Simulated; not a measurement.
Consider the ligand exchange at a B–C bond: `CB(S)Br` + NH₃ → `NB(S)Br` + CH₄.

Gas-phase electronic energies from the program, PBE0-D4/def2-TZVP geometries. CCSD(T)/CBS is the MP2 limit (def2-TZVPP, def2-QZVPP) plus CCSD(T) − MP2 in def2-TZVPP, frozen cores. This one scheme is used for every species. DFT in def2-TZVPP. B3LYP here is the variant with VWN-RPA as its local correlation; programs differ in this. For Br outer-core shells are correlated without core-valence functions, which leaves a few kJ/mol of doubt a bond. Scalar relativity is left out up to krypton. One conformer a species, not always the lowest.

| level | ΔE (kcal/mol) | difference from CCSD(T)/CBS |
| --- | --- | --- |
| PBE-D4 | -24.7 | -0.1 |
| r2SCAN-D4 | -25.6 | -1.0 |
| PBE0-D4 | -25.1 | -0.5 |
| B3LYP-D4 | -26.2 | -1.6 |
| ωB97X-V | -25.6 | -1.0 |
| ωB97M-V | -25.6 | -1.0 |
| PBE0 | -25.3 | -0.7 |
| B3LYP | -26.3 | -1.7 |
| HF/def2-TZVPP | -27.2 | -2.6 |
| MP2/def2-TZVPP | -25.3 | -0.7 |
| SCS-MP2/def2-TZVPP | -25.6 | -1.0 |
| CCSD/def2-TZVPP | -25.1 | -0.5 |
| CCSD(T)/def2-TZVPP | -24.9 | -0.3 |
| CCSD/def2-QZVPP | -25.2 | -0.6 |
| CCSD(T)/def2-QZVPP | -24.9 | -0.3 |
| HF/CBS(def2) | -27.1 | -2.5 |
| CCSD(T)/CBS | -24.6 | 0 |

Largest T1 diagnostic among the species: 0.011.

In def2-TZVPP, CCSD(T) changes the Hartree–Fock value by +2.3 kcal/mol (the triples alone add +0.2 kcal/mol) and MP2 changes it by +1.9 kcal/mol.

CCSD(T)/CBS has its own doubt, a few kJ/mol and more with outer-core shells, so smaller differences from it don't rank the levels.

Wall-clock times of runs on species here (4 to 8 atoms): B97M-V/def2-TZVPP single point (3 runs), 1 to 13 s each on 2 threads; PBE0-D4/def2-TZVP relaxation (4 runs), 0.85 to 39 s each on 2 threads, plus one NVIDIA H100 GPU for one of the runs. The processor was AMD EPYC 7R13 (where recorded). Some hosts and some GPUs were shared with other jobs. The program was a development build.
